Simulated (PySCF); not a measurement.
## Spinor energies of Po⁶⁹⁺ (polonium, charge +69)

Start: [Ne] 3s2 3p3; 3p1/2 filled at m_j = -1/2, +1/2; 3p3/2 filled at m_j = +3/2. Calculated with PySCF 2.14 in an uncontracted even-tempered set (17 s from 25 bohr⁻², ratio 2.4; 14 p from 32 bohr⁻², ratio 2.4; 4 d from 110 bohr⁻², ratio 2.6; 4 f from 160 bohr⁻², ratio 2.6): generalised Hartree-Fock with the X2C-1e Hamiltonian and a Gaussian nucleus; one run each with spin-orbit coupling (SO) switched off, then screened by Boettger's factors.

| spinor shell | electrons | ε, spin-free (eV) | ε, screened SO (eV) | weight of nominal j (screened SO) | rms radius, screened SO (bohr) |
| --- | --- | --- | --- | --- | --- |
| 1s1/2 | 2 | -99694.8 | -99634.5 | 1.000 | 0.0175 |
| 2s1/2 | 2 | -22844.1 | -22820.4 | 1.000 | 0.0697 |
| 2p1/2 | 2 | -20380.7 | -22203.5 | 1.000 | 0.0587 |
| 2p3/2 | 4 | -20380.7 | -19673.9 | 1.000 | 0.0669 |
| 3s1/2 | 2 | -9142.8 | -9133.9 | 1.000 | 0.168 |
| 3p1/2 | 2 | -8458.0 | -8913.3 | 1.000 | 0.159 |
| 3p3/2 | 1 | -8458.0 | -8249.7 | 1.000 | 0.172 |

```tsv
quantity	spin-free	screened SO
E (hartree)	-16337.04870	-16399.49628
M_J	3/2	3/2
⟨J²⟩	3.750	3.750
⟨L²⟩	0.000	2.653
⟨S²⟩	3.750	1.497
```

Each row is a mean over spinors that exchange with the open shell spreads.

Breit and QED terms are absent; they matter most for the inner s and p1/2 levels.

Densities and radii are taken from the X2C orbitals without a picture-change correction, which distorts them close to the nucleus.

Without spin-orbit coupling the j labels of p, d and f shells carry no meaning; the spin-free column gives the mean over the occupied spinors of each nl shell.

Of two timed runs behind this, the shorter took 3.9 s of wall time and the longer 9.6 s, on one thread of AMD EPYC 7R43. The hosts were shared with other jobs. Work shared with other runs, such as the integrals, isn't counted.
